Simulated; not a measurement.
The numbers below are computed, except where a source is named.
Question: All-electron atom: Cm64+ in [Ar] 3d10 4s2 4p2. Code: a radial shooting solver on a logarithmic mesh with Libxc functionals. Model: non-relativistic Kohn-Sham, PBE, spin-polarised, spherical densities, point nucleus; open shells are filled with parallel spins first (spin-orbit coupling, left out, can overturn this in heavy ions); relativity is left out, which matters for an element this heavy. Some entries of the table are withheld. Estimate them.

orbital  occ.  eigenvalue (hartree)  <r^2> (bohr^2)
1s up       1             -4178.626       0.0003312
1s down     1             -4178.519       0.0003312
2s up       1             -848.7474        0.005045
2s down     1             -848.6924        0.005045
2p up       3             -827.4847        0.003698
2p down     3             -827.3927        0.003698
3s up       1             -315.1965         0.02892
3s down     1             -315.0897         0.02889
3p up       3             -305.2100         0.02620
3p down     3             -305.0922         0.02618
3d up       5             -287.0446         0.01958
3d down     5             -286.9426         0.01957
4s up       1             -161.3708          0.1034
4s down     1             -160.8186          0.1035
4p up       2             -156.8138          0.1002
4p down     0             -156.2680          0.1003
4d up       0                   (1)         0.09136
4d down     0                   (2)         0.09129
5s up       0                   (3)          0.2734
5s down     0                   (4)          0.2739

Answer: 
(1) 4d up eigenvalue (hartree): -148.8925
(2) 4d down eigenvalue (hartree): -148.3936
(3) 5s up eigenvalue (hartree): -97.99993
(4) 5s down eigenvalue (hartree): -97.76706

Timing: the run behind this took 0.14 s (wall time) on one thread (processor not recorded).
